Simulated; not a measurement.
All-electron atom: Rf I in [Rn] 5f14 6d2 7s2 (the NIST ground configuration). All-electron calculation, scalar-relativistic Kohn-Sham, PBEsol, spin-unpolarised, spherical densities, finite nucleus; Fermi nuclear charge, rms radius 5.95 fm (estimated from 0.836 A^(1/3) + 0.57 fm). Program: a radial shooting solver on a logarithmic mesh with Libxc functionals.

Unscreened Slater integrals over Kohn-Sham orbitals (cm^-1).

\begin{tabular}{lr}
integral & value \\ \hline
F0(6d,6d) & 71439 \\
F2(6d,6d) & 35190 \\
F4(6d,6d) & 22568 \\
F0(6d,7s) & 64511 \\
G2(6d,7s) & 27085 \\
F0(6d,5f) & 94651 \\
F2(6d,5f) & 23873 \\
F4(6d,5f) & 11418 \\
G1(6d,5f) & 10543 \\
G3(6d,5f) & 8163.4 \\
G5(6d,5f) & 6217.1 \\
F0(6d,6p) & 89807 \\
F2(6d,6p) & 37516 \\
G1(6d,6p) & 38541 \\
G3(6d,6p) & 23789 \\
F0(7s,7s) & 60569 \\
F0(7s,5f) & 77757 \\
G3(7s,5f) & 3290.6 \\
F0(7s,6p) & 74976 \\
G1(7s,6p) & 7676.9 \\
F0(5f,5f) & 212150 \\
F2(5f,5f) & 105550 \\
F4(5f,5f) & 69215 \\
F6(5f,5f) & 50962 \\
F0(5f,6p) & 157020 \\
F2(5f,6p) & 65445 \\
G2(5f,6p) & 38490 \\
G4(5f,6p) & 28952 \\
F0(6p,6p) & 135440 \\
F2(6p,6p) & 73823 \\
\end{tabular}

Derived for the open shells (J is the average intra-shell exchange parameter used in DFT+U). 6d: Racah B = F2/49 - 5 F4/441 = 462.3 cm^-1, C = 35 F4/441 = 1791 cm^-1, C/B = 3.87, F4/F2 = 0.641, J = (F2 + F4)/14 = 4126 cm^-1.

The run behind this took 5.5 s (wall time) on one thread (processor not recorded).
